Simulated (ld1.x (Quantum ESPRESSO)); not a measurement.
## molybdenum: excitation energies, all-electron against PAW

| Property | Result |
| --- | --- |
| Element | Mo (Z = 42) |
| Generator | ld1.x (Quantum ESPRESSO) 7.5 |
| Type | PAW |
| Functional | PBE |
| Relativity | scalar-relativistic |
| Frozen core | [Kr] |
| Valence charge | 6 |
| Reference configuration | 4d5 5s1 5p0 |
| Partial waves | 5s (bound): rcut 2.20, rcutus 3.00 bohr; 5s channel at 2.05 Ry: rcut 2.20, rcutus 3.00 bohr; 5p (bound, empty): rcut 3.75, rcutus 4.45 bohr; 5p channel at 0.65 Ry: rcut 3.75, rcutus 4.45 bohr; 4d (bound): rcut 2.05, rcutus 2.35 bohr; 4d channel at 1.85 Ry: rcut 2.05, rcutus 2.35 bohr |
| Local potential | all-electron potential smoothed inside 4.35 bohr (lloc = -1) |
| Core correction | Bessel-smoothed model core inside 1.35 bohr |
| Augmentation charge | GAUSS, radius 2.30 bohr |

Energies are relative to the spin-unpolarised reference configuration 4d5 5s1 5p0; without spin polarisation the order of configurations can differ from experiment. Not all tests gave a result: 1 of 7 tests not solved or not reliable. Left out of the table: 4d3 5s0 5p0 (solver errors, printed error -69.7 eV).

Its overlap operator is not positive definite in a basis up to 400 Ry (lowest eigenvalue p -0.87), so the file is unfit for use: the generalised eigenproblem breaks down once the basis is large enough, and its test numbers describe a broken file.

| valence configuration | charge | ΔE all-electron (eV) | error AE − PS (meV) |
| --- | --- | --- | --- |
| 4d5 5s0 5p0 | +1 | 6.890 | -8.1 |
| 4d4 5s0 5p0 | +2 | 22.352 | -79 |
| 4d4 5s1 5p1 | 0 | 3.740 | -37 |
| 4d5 5s0 5p1 | 0 | 3.140 | -2.6 |
| 4d4 5s2 5p0 | 0 | 0.199 | -28 |
| 4d5 5s0.5 5p0 | +0.5 | 2.727 | -2.1 |

Levels in the configuration 4d5 5s0 5p1:

```csv
level,all-electron (eV),pseudo (eV)
4d,-5.031,-5.033
5p,-1.744,-1.745
```

The ghost test of this file was not conclusive.

The calculation behind this took 2 s of wall time on one thread (processor not recorded).
